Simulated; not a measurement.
All-electron atom: Mn9+ in [Ne] 3s2 3p4.

All-electron calculation, Dirac Kohn-Sham, PBE, spin-unpolarised, spherical densities, finite nucleus; open shells fill j = l - 1/2 first; Fermi nuclear charge, rms radius 3.7057 fm. Program: a radial shooting solver on a logarithmic mesh with Libxc functionals.

Energy parts (eV):
part                      energy
total                 -30708.200
kinetic                31124.058
electron-nucleus      -69874.684
Hartree                 9280.202
exchange-correlation   -1237.777

Orbitals (lengths in bohr, moments of r in powers of bohr; <r^-3> diverges for s and p1/2; r(90%) holds 90 % of the orbital's charge):
[
 {"orbital": "1s1/2", "occ.": "2", "eigenvalue (eV)": "-6646.752", "r(90%)": "0.109", "<r^4>": "0.00006402", "<r^-3>": "-", "small-component weight": "8.07e-03"},
 {"orbital": "2s1/2", "occ.": "2", "eigenvalue (eV)": "-960.3744", "r(90%)": "0.431", "<r^4>": "0.01451", "<r^-3>": "-", "small-component weight": "1.48e-03"},
 {"orbital": "2p1/2", "occ.": "2", "eigenvalue (eV)": "-854.3192", "r(90%)": "0.400", "<r^4>": "0.01086", "<r^-3>": "-", "small-component weight": "1.45e-03"},
 {"orbital": "2p3/2", "occ.": "4", "eigenvalue (eV)": "-843.8218", "r(90%)": "0.404", "<r^4>": "0.01129", "<r^-3>": "411.7", "small-component weight": "1.44e-03"},
 {"orbital": "3s1/2", "occ.": "2", "eigenvalue (eV)": "-271.0177", "r(90%)": "1.12", "<r^4>": "0.6761", "<r^-3>": "-", "small-component weight": "4.00e-04"},
 {"orbital": "3p1/2", "occ.": "2", "eigenvalue (eV)": "-238.9838", "r(90%)": "1.15", "<r^4>": "0.7416", "<r^-3>": "-", "small-component weight": "3.75e-04"},
 {"orbital": "3p3/2", "occ.": "2", "eigenvalue (eV)": "-237.2200", "r(90%)": "1.16", "<r^4>": "0.7612", "<r^-3>": "69.54", "small-component weight": "3.71e-04"}
]

The highest occupied level is 3p3/2 at -237.22 eV. Summed over all electrons, <r^2> = 4.750 bohr^2, which gives a Langevin (diamagnetic) susceptibility term of -3.76 x 10^-6 cm^3/mol.

The run behind this needed 0.08 s of wall time on one thread (processor not recorded).
